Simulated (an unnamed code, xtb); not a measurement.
# Relative energy of two conformers of C2H4BrF

Structure X: `FCCBr`, a singlet. Structure Y: `FCCBr`, a singlet. Both are isolated molecules in the gas phase, relaxed with PBE0-D3(BJ)/def2-SVP.

X (Å):

```yaml
atoms:
  - { symbol: C, position_ang: [0.2347, 0.1422, 0.8293] }
  - { symbol: C, position_ang: [0.8626, -0.7163, -0.2438] }
  - { symbol: Br, position_ang: [1.4921, 1.4879, 1.4215] }
  - { symbol: F, position_ang: [-0.0522, -1.6570, -0.6404] }
  - { symbol: H, position_ang: [-0.0435, -0.4573, 1.7056] }
  - { symbol: H, position_ang: [1.7620, -1.2239, 0.1425] }
  - { symbol: H, position_ang: [1.1520, -0.1017, -1.1122] }
  - { symbol: H, position_ang: [-0.6534, 0.6646, 0.4512] }
```

Y (Å):

```json
{"atom": "C", "x (Å)": "-0.4365", "y (Å)": "1.0328", "z (Å)": "1.0573"}
{"atom": "C", "x (Å)": "1.0092", "y (Å)": "0.6666", "z (Å)": "0.8621"}
{"atom": "Br", "x (Å)": "1.7720", "y (Å)": "1.4782", "z (Å)": "-0.7248"}
{"atom": "F", "x (Å)": "-0.5780", "y (Å)": "2.3687", "z (Å)": "1.2956"}
{"atom": "H", "x (Å)": "-1.0335", "y (Å)": "0.7592", "z (Å)": "0.1711"}
{"atom": "H", "x (Å)": "-0.8236", "y (Å)": "0.4722", "z (Å)": "1.9287"}
{"atom": "H", "x (Å)": "1.6171", "y (Å)": "1.0060", "z (Å)": "1.7110"}
{"atom": "H", "x (Å)": "1.1170", "y (Å)": "-0.4205", "z (Å)": "0.7502"}
```

Energies in hartree; the thermal terms are from PBE0-D3(BJ)/def2-SVP harmonic frequencies (ideal gas, rigid rotor, one conformer each, 600 K, 1 atm) and include the zero-point energy:

|  | X | Y |
| --- | --- | --- |
| E, CCSD(T)/def2-TZVP | −2750.904796 | −2750.903511 |
| zero-point energy | 0.059400 | 0.059341 |
| H(600 K) − E | 0.075422 | 0.075235 |
| G(600 K) − E | −0.008670 | −0.008629 |

Problem. Work out ΔE, ΔE₀, ΔH and ΔG for X → Y in kcal/mol (1 Eh = 627.51 kcal/mol) and the equilibrium ratio [Y]/[X].

Solution. 1. ΔE = −2750.903511 − (−2750.904796) = +0.001285 Eh = +0.81 kcal/mol.
2. ΔE₀ = ΔE + ΔZPE = +0.001285 + (−0.000059) Eh = +0.77 kcal/mol.
3. ΔH = ΔE + (−0.000187) Eh = +0.69 kcal/mol.
4. ΔG = ΔE + (+0.000041) Eh = +0.83 kcal/mol, so ΔS = (ΔH − ΔG)/T = −1.0 J/(mol K).
5. kT = 1.9001 mEh, so K = [Y]/[X] = exp(−ΔG/kT) = exp(−0.70) ≈ 0.5.

The two are too close for this level to say which is favoured. An error of 1 kcal/mol in ΔG would change K by a factor of 2.3. Mirror images and further conformers aren't counted.

Other levels gave ΔE = +0.4 (PBE0-D3(BJ)/def2-SVP); +0.9 (HF/def2-TZVP); +0.8 (MP2/def2-TZVP) kcal/mol. The correlated steps freeze 12 core orbitals; the filled d shell of Br is correlated, in a basis made for valence electrons. Programs: unnamed code.

The unnamed code was a development build.
